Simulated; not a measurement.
Spin states of [hydrogen iodide]+, started from a rough parent molecule geometry. Each multiplicity (2, 4) was relaxed separately, from its own PBE0/def2-TZVP with def2 ECPs geometry; that of the doublet:

```xyz
2

I      0.8166    -0.0117    -0.0004
H     -0.8166     0.0117     0.0004
```

Charge 1. Energies are electronic, without zero-point terms. Only these multiplicities were tried. The multiplicity alone is fixed; the spatial state is the one that the search reached.

Results with frozen-core CCSD(T)/def2-TZVP with def2 ECPs (unrestricted):

```tsv
state	ΔE (kcal/mol)	<S²> of the reference	point group	bonding	Hessian
doublet	0.0	0.76	C∞v	same bonds	minimum
quartet	73.3	3.76	C∞v	separated I + H (closest contact I···H 4.2 Å, total charge +1)	shallow minimum of a very loose contact (lowest mode 64 cm⁻¹)
```

- doublet: Bonds (Å): I1–H2 1.630.
- quartet: Shortest distance (Å): I1···H2 4.24.

Frozen orbitals beyond the core potentials: 4. Spin–orbit coupling is left out, which matters for heavy atoms.
quartet: Which piece holds the charge and spin is not read from the run.
quartet: Distances between the pieces and their soft modes are only loosely converged.
